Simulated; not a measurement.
Cf10+, configuration [Hg] 5f6 6p2 (the NIST ground configuration). Calculated with a radial shooting solver on a logarithmic mesh with Libxc functionals: Dirac Kohn-Sham, LB94 model potential, spin-unpolarised, spherical densities, finite nucleus; open shells fill j = l - 1/2 first; Fermi nuclear charge, rms radius 5.84 fm (estimated from 0.836 A^(1/3) + 0.57 fm).

Unscreened Slater integrals over Kohn-Sham orbitals (cm^-1). Large and small components are both included. Empty in this configuration: 6p3/2.

\begin{tabular}{lr}
integral & value \\ \hline
F0(5f5/2,5f5/2) & 205670 \\
F2(5f5/2,5f5/2) & 105810 \\
F4(5f5/2,5f5/2) & 70466 \\
F0(5f5/2,6p1/2) & 171840 \\
G2(5f5/2,6p1/2) & 51955 \\
F0(5f5/2,6s1/2) & 179490 \\
G3(5f5/2,6s1/2) & 51735 \\
F0(5f5/2,5d5/2) & 226370 \\
F2(5f5/2,5d5/2) & 114240 \\
F4(5f5/2,5d5/2) & 75813 \\
G1(5f5/2,5d5/2) & 140520 \\
G3(5f5/2,5d5/2) & 87990 \\
G5(5f5/2,5d5/2) & 63222 \\
F0(5f5/2,6p3/2) & 158510 \\
F2(5f5/2,6p3/2) & 68761 \\
G2(5f5/2,6p3/2) & 35712 \\
G4(5f5/2,6p3/2) & 28624 \\
F0(6p1/2,6p1/2) & 154770 \\
F0(6p1/2,6s1/2) & 159540 \\
G1(6p1/2,6s1/2) & 111170 \\
F0(6p1/2,5d5/2) & 181660 \\
G3(6p1/2,5d5/2) & 26068 \\
F0(6p1/2,6p3/2) & 145720 \\
G2(6p1/2,6p3/2) & 74725 \\
F0(6s1/2,6s1/2) & 164980 \\
F0(6s1/2,5d5/2) & 190940 \\
G2(6s1/2,5d5/2) & 35797 \\
F0(6s1/2,6p3/2) & 149360 \\
G1(6s1/2,6p3/2) & 89576 \\
F0(5d5/2,5d5/2) & 255670 \\
F2(5d5/2,5d5/2) & 135480 \\
F4(5d5/2,5d5/2) & 92647 \\
F0(5d5/2,6p3/2) & 166010 \\
F2(5d5/2,6p3/2) & 59708 \\
G1(5d5/2,6p3/2) & 16949 \\
G3(5d5/2,6p3/2) & 16964 \\
F0(6p3/2,6p3/2) & 138700 \\
F2(6p3/2,6p3/2) & 76808 \\
\end{tabular}

Time and hardware: the run behind this took 0.24 s on one thread (processor not recorded).
